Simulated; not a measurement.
Program: an electronic-structure code.

Input file:

```yaml
crystal:
  periodic: [false, false, false]
  atoms:
    - { symbol: Si, position_ang: [-0.031118, -0.016962, -0.120291] }
    - { symbol: O, position_ang: [-0.092613, -0.371667, 1.563053] }
    - { symbol: C, position_ang: [-1.148569, -0.231611, 2.571251] }
    - { symbol: H, position_ang: [-1.876241, -1.071476, 2.454064] }
    - { symbol: H, position_ang: [-0.676119, -0.262594, 3.565521] }
    - { symbol: H, position_ang: [-1.695055, 0.732752, 2.416257] }
    - { symbol: "N", position_ang: [1.705166, 0.231864, -0.227463] }
    - { symbol: H, position_ang: [2.203078, 0.273287, 0.626203] }
    - { symbol: H, position_ang: [2.178178, 0.413475, -1.090891] }
    - { symbol: "N", position_ang: [-0.911698, 1.372355, -0.770061] }
    - { symbol: H, position_ang: [-1.83131, 1.323867, -1.121364] }
    - { symbol: H, position_ang: [-0.346393, 2.238791, -0.811807] }
    - { symbol: "N", position_ang: [-0.724797, -1.440812, -0.86208] }
    - { symbol: H, position_ang: [-0.828585, -2.245012, -0.268797] }
    - { symbol: H, position_ang: [-1.263239, -1.457213, -1.730182] }
basis:
  gaussian: { orbitals: "6-31G" }
hamiltonian:
  xc: b3lyp
md:
  timestep: -0.5
  n_steps: 25
  ensemble: nvt_nose_hoover
  temperature: 500.0
  initial_velocities: maxwell_boltzmann
  seed: 620304
```

Command:

```bash
$ dft run input.yaml --threads 1 --pin off --max-ram 2048MiB --backend cpu --events-out ev --progress --plain --runs-dir out
```

What happens when this is run?

The program refused the input.

```
Error: invalid value for `md.timestep`: must be finite and > 0; got -0.5 fs
```

Timing: the B3LYP/6-31G dynamics run behind this (15 atoms in its input) lasted 0.02 s of wall time on one thread of Arm Neoverse V2. The host was shared, and the program was a development build.
